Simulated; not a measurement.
Reactions of ClH6NSi2 (`N[SiH]([SiH3])Cl`).

Computed with an electronic-structure code on PBE0-D4/def2-TZVP structures; ΔE is electronic, products minus reactants. CBS: MP2 limit from def2 TZ/QZ plus the TZ coupled-cluster correction, frozen cores. This one scheme is used for every species, atoms too. Functionals use def2-TZVPP. B3LYP here is the variant with VWN-RPA as its local correlation; programs differ in this. No spin–orbit coupling; open shells (•) take unrestricted orbitals. Spin–orbit coupling would lower the free atoms: a little for Cl, Si. def2 core potentials past Kr. Bonds to Br, I, Sn are less sure, by a few kJ/mol each and by 10 to 20 or more in all where they break to atoms, as the def2 sets lack core-valence functions. Scalar relativity is left out up to krypton. Each species was taken in one conformer, which may not be the lowest.

| reaction | r2SCAN-D4 (kJ/mol) | CCSD/CBS(def2) (kJ/mol) | ωB97X-V (kJ/mol) | B3LYP-D4 (kJ/mol) |
| --- | --- | --- | --- | --- |
| `N[SiH]([SiH3])Cl` + NH₃ → `N[SiH](N)Cl` + SiH₄ | -71 | -76 | -73 | -72 |
| `N[SiH]([SiH3])Cl` → Cl• + 6 H• + N• + 2 Si• | 3124 | 3100 | 3161 | 3129 |
| `N[SiH]([SiH3])Cl` + `CC(=N)CI` → `N=C([SiH3])CI` + `C[SiH](N)Cl` | -12 | -16 | -11 | -13 |
| `N[SiH]([SiH3])Cl` + `[NH2][Sn][Br]` → `N[SiH](N)[SiH3]` + `[Cl][Sn][Br]` | -31 | -32 | -28 | -35 |
| `N[SiH]([SiH3])Cl` + H₂O → `O[SiH]([SiH3])Cl` + NH₃ | -39 | -37 | -39 | -38 |
| `N[SiH]([SiH3])Cl` + `BO` → `BO[SiH]([SiH3])Cl` + NH₃ | -26 | -30 | -27 | -28 |
| `N[SiH]([SiH3])Cl` → `N[Si]Cl` + SiH₄ | 133 | 120 | 131 | 112 |
| `N[SiH]([SiH3])Cl` + `CNB(F)S` → `CN[SiH](N)[SiH3]` + `FB(S)Cl` | 89 | 93 | 91 | 91 |
| `N[SiH]([SiH3])Cl` + `C=N` → `C=N[SiH]([SiH3])Cl` + NH₃ | 6 | 10 | 10 | 6 |
| `N[SiH]([SiH3])Cl` + `O[SiH3]` → `N[SiH]([SiH3])O[SiH3]` + HCl | -8 | -12 | -10 | -14 |

Task: Give the CCSD(T)/CBS values in the same order. (Estimate.)

Result: Computed: -74, 3137, -16, -29, -36, -29, 121, 91, 9, -11 kJ/mol.

Largest T1 diagnostic: 0.014, for `[NH2][Sn][Br]`.

Wall times of runs on species here (2 to 15 atoms): r2SCAN-D4/def2-TZVPP single point (23 runs), 0.45 to 8.5 s each on 2 to 4 threads, plus one NVIDIA H100 GPU for 2 of the runs; PBE0-D4/def2-TZVP relaxation (23 runs), 0.65 to 68 s each on 2 to 4 threads, plus one NVIDIA H100 GPU for 3 of the runs. They ran on various AMD EPYC, Arm Neoverse and Intel Xeon processors (where recorded). Some hosts and some GPUs were shared with other jobs. The program was a development build.
